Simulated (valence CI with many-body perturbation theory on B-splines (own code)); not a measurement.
The numbers below are computed, except where a source is named.
# Ts CIV: what the settings do

Level of theory: configuration interaction combined with many-body perturbation theory (CI+MBPT): four valence electrons over a frozen Dirac-Fock core [Ne], a basis of 6 s, 6 p, 5 d, 3 f, 1 g functions for each j, with the one-electron correlation potential Σ1 (screened to all orders), the two-electron term Σ2, the three-electron term Σ3, Breit, model QED; selected single and double excitations, second order for the rest, scaled by the run's own slope (own B-spline code, finite nucleus).

The last digits are not significant, and no measured levels were compared; by estimate large intervals hold to a few tenths of a per cent, small ones and those within an open d or f shell to about a per cent. The start configuration was taken from a lighter ion of the sequence.

The reference run has the lowest level (3s^2 3p1/2^2) J=0 and an ionisation energy of 21951.8 eV. Its largest variational space holds 10000 state functions.

Levels are named by their leading jj configuration (3d3/2^4 stands for four electrons in 3d with j = 3/2), which in mixed levels can hold well under half, so a name can repeat and another be missing.

Changed runs:
A. hole-hole ladder in Σ2 on → off; Davidson tolerance 2e-05 → 0.001
B. QED terms on → off; selection threshold (hartree) 2e-08 → 2e-07
C. correlating orbitals by l 3 3 3 2 1 → 4 4 3 0 0; scale of Σ2 1 → 1.2
D. scale of Σ2 1 → -1 (bad on purpose)

Excitation energies of the reference run in eV, and shifts in cm⁻¹:

| Level | Reference | A | B | C | D |
| --- | --- | --- | --- | --- | --- |
| (3s^2 3p1/2 3p3/2) J=1 | 3866.5 | -529 | +7525 | +93 | -10864 |
| (3s^2 3p1/2 3p3/2) J=2 | 3879.0 | -497 | +7666 | +643 | -10203 |
| (3s 3p1/2^2 3p3/2) J=2 | 4197.0 | -374 | +173372 | -84 | -6763 |
| (3s 3p1/2^2 3p3/2) J=1 | 4238.6 | -400 | +150661 | +557 | -3440 |
| (3s^2 3p1/2 3d3/2) J=2 | 4259.7 | -928 | +74456 | +2091 | -5647 |
| (3s^2 3p1/2 3d3/2) J=1 | 4357.3 | -765 | +97466 | +2229 | +10889 |
| (3s 3p1/2^2 3d3/2) J=1 | 4601.1 | -779 | +240395 | +1982 | -324 |
| (3s 3p1/2^2 3d3/2) J=2 | 4616.2 | -776 | +240190 | +2530 | +172 |
| (3s^2 3p1/2 3d5/2) J=2 | 4962.5 | -927 | +62736 | +1951 | -536 |
| (3s^2 3p1/2 3d5/2) J=3 | 4968.1 | -932 | +62389 | +2939 | -2164 |
| (3s 3p1/2^2 3d5/2) J=3 | 5294.2 | -790 | +230257 | +2239 | +3624 |
| (3s 3p1/2^2 3d5/2) J=2 | 5323.6 | -786 | +230361 | +3210 | +3597 |
| Ionisation energy (eV) | 21951.8 | -0.12 | +8.6 | -0.057 | -1.8 |

Time and hardware: 5 timed runs behind this needed 18 to 22 s of wall time each (median 20 s), on one thread of Arm Neoverse N1. The hosts were shared, so the times are rough.
